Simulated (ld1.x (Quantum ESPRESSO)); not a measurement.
Pu (Z = 94): TM pseudisation with PBE, scalar-relativistic reference atom.

* Element: plutonium (Pu)
* Generator: ld1.x (Quantum ESPRESSO) 7.5
* Type: norm-conserving Troullier–Martins (Kleinman–Bylander form)
* Functional: PBE
* Relativity: scalar-relativistic
* Frozen core: [Xe] 4f14 5d10
* Valence charge: 16
* Reference configuration: 5f6 6s2 6p6 6d0 7s0 7p0 (charge +2)
* Partial waves: 6s (bound): rc 1.35 bohr; 6p (bound): rc 2.60 bohr; 5f (bound): rc 1.15 bohr; 6d (bound, empty): rc 4.00 bohr
* Local potential: the d channel
* Core correction: a·sin(br)/r model core inside 0.95 bohr

Poles of the logarithmic derivatives, all-electron (AE) and pseudo (PS). s: poles at -0.7, 2.5 (AE) and -0.9, 0.8, 3.6 (PS) Ry. p: poles at -2.6, 0.2, 3.7 (AE) and -2.6, 0.1, 3.2 (PS) Ry. d: poles at -0.8, 1.6 (AE) and -0.8, 1.5 (PS) Ry. f: poles at -1.1, 0.8, 3.7 (AE) and -1.1, 0.9, 4.1 (PS) Ry. Test radius 4.37 bohr.

* Cutoffs needed: 160 Ry and 180 Ry (the cutoffs (Ry, on a coarse ladder) from which the occupation-weighted sum of valence levels, in a spherical-Bessel basis at the reference potential, stays within 10 and 1 mRy of its value at 400 Ry)
* Ghost test: no extra level below or beside the all-electron valence levels (s, p, f, d tested) (spherical-Bessel basis up to 400 Ry, 20 bohr box)
* Configuration tests: 1 of 7 tests not solved or not reliable; not counted: 5f5 6s2 6p6 6d1 7s1 7p0 (solver errors, printed error +1.3 eV)

Timing: the calculation behind this took 4.2 s (wall time) on one thread (processor not recorded).
